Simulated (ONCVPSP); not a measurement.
# Sr: ONCV pseudisation with Wu-Cohen, scalar-relativistic reference atom.

The input file (ONCVPSP 4.0.1):

```
# ATOM AND REFERENCE CONFIGURATION
# atsym  z   nc   nv     iexc    psfile
  Sr 38.00    8    2  -118130      upf
#
#   n    l    f
    1    0    2.00
    2    0    2.00
    2    1    6.00
    3    0    2.00
    3    1    6.00
    3    2   10.00
    4    0    2.00
    4    1    6.00
    4    2    1.00
    5    0    1.00
#
# PSEUDOPOTENTIAL AND OPTIMIZATION
# lmax
    2
#
#   l,   rc,      ep,       ncon, nbas, qcut
    0    4.00    0.00    3    6    1.30
    1    4.30    0.31    3    7    2.00
    2    4.00    0.00    4    9    4.50
#
# LOCAL POTENTIAL
# lloc, lpopt,  rc(5),   dvloc0
    4    1    3.95    2.00
#
# VANDERBILT-KLEINMAN-BYLANDER PROJECTORs
# l, nproj, debl
    0    3    0.60
    1    3    0.70
    2    2    2.80
#
# MODEL CORE CHARGE
# icmod, fcfact, rcfact
    1    0.25    0.00
#
# LOG DERIVATIVE ANALYSIS
# epsh1, epsh2, depsh
   -2.00    5.00    0.02
#
# OUTPUT GRID
# rlmax, drl
    6.00    0.01
#
# TEST CONFIGURATIONS
# ncnf
    4
# nvcnf
#   n    l    f
    2
    4    2    0.00
    5    0    2.00
#
    2
    4    2    0.00
    5    0    1.00
#
    2
    4    2    0.00
    5    0    1.50
#
    3
    4    2    0.00
    5    0    0.00
    5    1    2.00
#
```

Command:

```bash
oncvpsp.x < Sr.dat > Sr.out
```

The program printed (shortened: citation, most of the input echo, consistency checks and plot data are left out):

```
ONCVPSP  (Optimized Norm-Conservinng Vanderbilt PSeudopotential)
scalar-relativistic version 4.0.1

#   n    l    f        energy (Ha)
    1    0    2.00    -5.8554639E+02
    2    0    2.00    -7.9251148E+01
    2    1    6.00    -7.0436326E+01
    3    0    2.00    -1.2218112E+01
    3    1    6.00    -9.3729396E+00
    3    2   10.00    -4.6687103E+00
    4    0    2.00    -1.4668362E+00
    4    1    6.00    -8.0533539E-01
    4    2    1.00    -3.2611484E-02
    5    0    1.00    -1.2062452E-01

Reference configufation results
  iterations    23
  all-electron total energy (Ha)   -3.17883649D+03

Begin loop to  construct optimized pseudo wave functions
and semi-local pseudopoentials for all angular momenta

   Wellstate for l =  0  n =  7
     eigenvalue =   0.4794
     asymptotic potential =   0.9794
     half-point radius =  9.6398

   Wellstate for l =  0  n =  7
     eigenvalue =   1.0794
     asymptotic potential =   1.5794
     half-point radius =  6.3646

Calculating optimized projector #   1

 for l=   0

    Fraction of norm inside rc  0.436057
    Optimizing pswf for qcut=   1.30 a_B^-1,  ecut=   0.85 Ha
    Residual kinetic energy error=  2.25D-03 Ha

    Energy error per electron        Cutoff
         Ha          eV             Ha
         0.01000     0.27211        0.34
         0.00100     0.02721        1.24
         0.00010     0.00272        5.30
         0.00001     0.00027        9.88

Calculating optimized projector #   2

 for l=   0

    Fraction of norm inside rc  0.165447
    Optimizing pswf for qcut=   1.30 a_B^-1,  ecut=   0.85 Ha
    Residual kinetic energy error=  4.99D-02 Ha

    Energy error per electron        Cutoff
         Ha          eV             Ha
         0.01000     0.27211        1.52
         0.00100     0.02721        4.16
         0.00010     0.00272        7.00
         0.00001     0.00027        9.21

Calculating optimized projector #   3

 for l=   0

    Fraction of norm inside rc  0.300419
    Optimizing pswf for qcut=   1.30 a_B^-1,  ecut=   0.85 Ha
    Residual kinetic energy error=  2.06D-01 Ha

    Energy error per electron        Cutoff
         Ha          eV             Ha
         0.01000     0.27211        3.37
         0.00100     0.02721        6.60
         0.00010     0.00272       11.61
         0.00001     0.00027       19.80

WARNING wellstate: moderately localized bound state found for n= 5 l=  1
WARNING scattering state with energy  0.05000000
WARNING will be used for the first projector

   Wellstate for l =  1  n =  6
     eigenvalue =   0.0500
     asymptotic potential =   0.5500
     half-point radius = 23.9104

   Wellstate for l =  1  n =  7
     eigenvalue =   0.7500
     asymptotic potential =   1.2500
     half-point radius =  8.2897

   Wellstate for l =  1  n =  8
     eigenvalue =   1.4500
     asymptotic potential =   1.9500
     half-point radius =  7.7392

Calculating optimized projector #   1

 for l=   1

    Fraction of norm inside rc  0.114767
    Optimizing pswf for qcut=   2.00 a_B^-1,  ecut=   2.00 Ha
    Residual kinetic energy error=  5.46D-06 Ha

    Energy error per electron        Cutoff
         Ha          eV             Ha
         0.01000     0.27211        0.26
         0.00100     0.02721        0.54
         0.00010     0.00272        1.39
         0.00001     0.00027        1.86

Calculating optimized projector #   2

 for l=   1

    Fraction of norm inside rc  0.225104
    Optimizing pswf for qcut=   2.00 a_B^-1,  ecut=   2.00 Ha
    Residual kinetic energy error=  3.22D-03 Ha

    Energy error per electron        Cutoff
         Ha          eV             Ha
         0.01000     0.27211        1.55
         0.00100     0.02721        2.60
         0.00010     0.00272        6.21
         0.00001     0.00027       11.07

Calculating optimized projector #   3

 for l=   1

    Fraction of norm inside rc  0.255087
    Optimizing pswf for qcut=   2.00 a_B^-1,  ecut=   2.00 Ha
    Residual kinetic energy error=  6.45D-02 Ha

    Energy error per electron        Cutoff
         Ha          eV             Ha
         0.01000     0.27211        2.81
         0.00100     0.02721        4.83
         0.00010     0.00272       11.04
         0.00001     0.00027       19.61

   Wellstate for l =  2  n =  9
     eigenvalue =   2.7674
     asymptotic potential =   3.2674
     half-point radius =  7.2236

Calculating optimized projector #   1

 for l=   2

    Fraction of norm inside rc  0.590040
    Optimizing pswf for qcut=   4.50 a_B^-1,  ecut=  10.12 Ha
    Residual kinetic energy error=  2.82D-09 Ha

    Energy error per electron        Cutoff
         Ha          eV             Ha
         0.01000     0.27211        3.90
         0.00100     0.02721        5.39
         0.00010     0.00272        6.59
         0.00001     0.00027        7.60

Calculating optimized projector #   2

 for l=   2

    Fraction of norm inside rc  0.210296
    Optimizing pswf for qcut=   4.50 a_B^-1,  ecut=  10.12 Ha
    Residual kinetic energy error=  6.18D-06 Ha

    Energy error per electron        Cutoff
         Ha          eV             Ha
         0.01000     0.27211        7.03
         0.00100     0.02721        8.33
         0.00010     0.00272        9.12
         0.00001     0.00027        9.94

Construct Vanderbilt / Kleinmman-Bylander projectors

B matrix Hermiticity error, ll=   0
   1   2   -1.2265E-05
   1   3   -2.7740E-05
   2   3   -1.8482E-05

  Orthonormal projector coefficients  3.1653E+00  7.6369E-01 -3.7330E-01

B matrix Hermiticity error, ll=   1
   1   2    8.6272E-06
   1   3   -1.1879E-05
   2   3    2.3028E-05

  Orthonormal projector coefficients  8.4822E-01 -2.7487E-01  2.0565E-01

B matrix Hermiticity error, ll=   2
   1   2    6.1000E-05

  Orthonormal projector coefficients -3.0987E+00 -1.4259E+00

Model core correction analysis
  based on d2Exc/dn_idn_j

d2excae - all-electron derivatives

   -1.243913D-02   -1.187620D-02
   -1.236632D-02   -1.600332D-02

d2excps - pseudofunction derivatives with no core correction

   -3.062870D-02   -1.777761D-02
   -1.803869D-02   -1.474063D-02

rms 2nd derivative error    9.993214E-03

Polynomial model core charge

d2excps - pseudofunction derivatives with core correction

   -1.512819D-02   -1.161607D-02
   -1.209986D-02   -1.412574D-02

rms 2nd derivative error    1.650378E-03

Pseudoatom total energy   -0.533290

Diagnostic tests using Vanderbilt-Kleinman-Bylander pseudopotentials
  1 or more projectors used as specified by nproj input data

   l    rcore       rmatch      e in        delta e   norm test  slope test

   0   4.0135041   4.1353627  -0.1206245   0.0000148   1.0000402   1.0008004
   0   4.0135041   4.1353627   0.4793755  -0.0000025   1.0000465   1.0000465
   0   4.0135041   4.1353627   1.0793755   0.0000839   1.0000081   1.0000081

   1   4.3122058   4.4431337   0.0500000   0.0000074   1.0000117   1.0000117
   1   4.3122058   4.4431337   0.7500000   0.0000056   1.0000310   1.0000310
   1   4.3122058   4.4431337   1.4500000   0.0000907   1.0000562   1.0000562

   2   4.0135041   4.1353627  -0.0326115   0.0000000   1.0000027   1.0000016
   2   4.0135041   4.1353627   2.7673885   0.0000096   1.0000431   1.0000431

 Testing for bound ghosts
   n   l    E NL Schr. Eq   E Basis Diag.   E Cutoff

   1   0       -0.120610       -0.120217     11.60

   2   1       -0.043577       -0.040932     16.22

   3   2       -0.032611       -0.031414     27.48

 Testing for highly-localized positive-energy ghosts
       l    <radius>/rc     E Basis Diag.   E Cutoff

       0        0.762161        5.228513     11.60  WARNING - GHOST(+)

Test configuration 0

   n   l     f        eae           eps        diff
   1   0  2.0000 -585.54639391
   2   0  2.0000  -79.25114829
   2   1  6.0000  -70.43632596
   3   0  2.0000  -12.21811246
   3   1  6.0000   -9.37293964
   3   2 10.0000   -4.66871029
   4   0  2.0000   -1.46683622
   4   1  6.0000   -0.80533539
   4   2  1.0000   -0.03261148   -0.03261144    4.51D-08
   5   0  1.0000   -0.12062452   -0.12060972    1.48D-05

    Total energies and differences
      AE_ref= -3.17883649D+03  AE_tst= -3.17883649D+03  dif=  0.00D+00
      PS_ref= -5.33289678D-01  PS_tst= -5.33289678D-01  dif=  1.22D-15
      PSP excitation error= -1.22D-15

Test configuration 1

   n   l     f        eae           eps        diff
   1   0  2.0000 -585.57876308
   2   0  2.0000  -79.28802800
   2   1  6.0000  -70.47283102
   3   0  2.0000  -12.25459133
   3   1  6.0000   -9.40946182
   3   2 10.0000   -4.70559837
   4   0  2.0000   -1.50289303
   4   1  6.0000   -0.83823161
   5   0  2.0000   -0.13004712   -0.12965525    3.92D-04

    Total energies and differences
      AE_ref= -3.17883649D+03  AE_tst= -3.17892256D+03  dif= -8.61D-02
      PS_ref= -5.33289678D-01  PS_tst= -6.20150052D-01  dif= -8.69D-02
      PSP excitation error=  7.95D-04

Test configuration 2

   n   l     f        eae           eps        diff
   1   0  2.0000 -585.81613610
   2   0  2.0000  -79.52495996
   2   1  6.0000  -70.70978385
   3   0  2.0000  -12.49107672
   3   1  6.0000   -9.64591924
   3   2 10.0000   -4.94201359
   4   0  2.0000   -1.73681497
   4   1  6.0000   -1.07064827
   5   0  1.0000   -0.30462937   -0.30704032   -2.41D-03

    Total energies and differences
      AE_ref= -3.17883649D+03  AE_tst= -3.17870634D+03  dif=  1.30D-01
      PS_ref= -5.33289678D-01  PS_tst= -4.03322831D-01  dif=  1.30D-01
      PSP excitation error=  1.86D-04

Test configuration 3

   n   l     f        eae           eps        diff
   1   0  2.0000 -585.69128734
   2   0  2.0000  -79.40038405
   2   1  6.0000  -70.58519457
   3   0  2.0000  -12.36677714
   3   1  6.0000   -9.52163673
   3   2 10.0000   -4.81775682
   4   0  2.0000   -1.61408666
   4   1  6.0000   -0.94882664
   5   0  1.5000   -0.21568021   -0.21605857   -3.78D-04

    Total energies and differences
      AE_ref= -3.17883649D+03  AE_tst= -3.17883635D+03  dif=  1.40D-04
      PS_ref= -5.33289678D-01  PS_tst= -5.33985265D-01  dif= -6.96D-04
      PSP excitation error=  8.36D-04

Test configuration 4

psatom: WARNING lschvkbb convergence error n,l,iter=   3   2   3
ea(ii),et,emin,emax -3.261144E-02 -3.587258E-02 -3.587258E-02 -3.587258E-02
run_config: WARNING for fully non-local PS atom, stg. 1
 WARNING no output for configuration 5
```

The run took about 6.6 s on one core of a shared server CPU.
